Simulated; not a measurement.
Task: Neutral dubnium, configuration [Rn] 5f14 6d1 7s2 7p2 (not the ground configuration). Calculated with a radial shooting solver on a logarithmic mesh with Libxc functionals: Dirac Kohn-Sham, PBE, spin-unpolarised, spherical densities, finite nucleus; open shells are shared between the two j in proportion to 2j + 1; Fermi nuclear charge, rms radius 5.96 fm (estimated from 0.836 A^(1/3) + 0.57 fm). Some entries of the table are withheld. Estimate them.

orbital,occ.,eigenvalue (eV),<r^2> (bohr^2),r(max) (bohr)
1s1/2,2,(1),0.0001759,0.006218
2s1/2,2,-31741.69,0.002528,0.03911
2p1/2,2,-30821.18,0.001673,0.02654
2p3/2,4,-23249.74,0.002825,0.03734
3s1/2,2,-8343.436,0.01652,0.1116
3p1/2,2,-7904.883,0.01457,0.1021
3p3/2,4,-6101.521,0.02056,0.1232
3d3/2,4,-5413.954,0.01516,0.09369
3d5/2,6,-5082.037,0.01671,0.09903
4s1/2,2,-2291.287,0.07477,0.2470
4p1/2,2,-2082.285,0.07317,0.2417
4p3/2,4,-1582.175,0.09801,0.2809
4d3/2,4,-1254.546,0.09431,0.2671
4d5/2,6,-1168.640,0.1016,0.2777
4f5/2,6,-737.1651,0.08959,(2)
4f7/2,8,-712.6333,0.09290,(3)
5s1/2,2,-553.1600,0.2983,0.4977
5p1/2,2,-463.7217,0.3140,0.5051
5p3/2,4,-328.6173,0.4206,0.5815
5d3/2,4,-198.0699,0.4944,0.6089
5d5/2,6,-178.3895,0.5362,0.6320
6s1/2,2,-89.2917,1.380,1.025
6p1/2,2,-60.7762,1.658,1.095
6p3/2,4,-37.7825,2.437,1.305
5f5/2,6,-31.0667,0.9340,0.7160
5f7/2,8,-27.7259,0.9917,0.7311
7s1/2,2,-9.4396,9.526,2.530
6d3/2,0.4,(4),5.436,1.694
6d5/2,0.6,(5),6.324,1.802
7p1/2,0.666667,-4.3723,15.23,3.064
7p3/2,1.33333,-2.5103,24.37,3.816

Result: 
(1) 1s1/2 eigenvalue (eV): -161081.1
(2) 4f5/2 r(max) (bohr): 0.2295
(3) 4f7/2 r(max) (bohr): 0.2340
(4) 6d3/2 eigenvalue (eV): -7.9812
(5) 6d5/2 eigenvalue (eV): -6.5408

Timing: the calculation behind this took 0.24 s of wall time on one thread (processor not recorded).
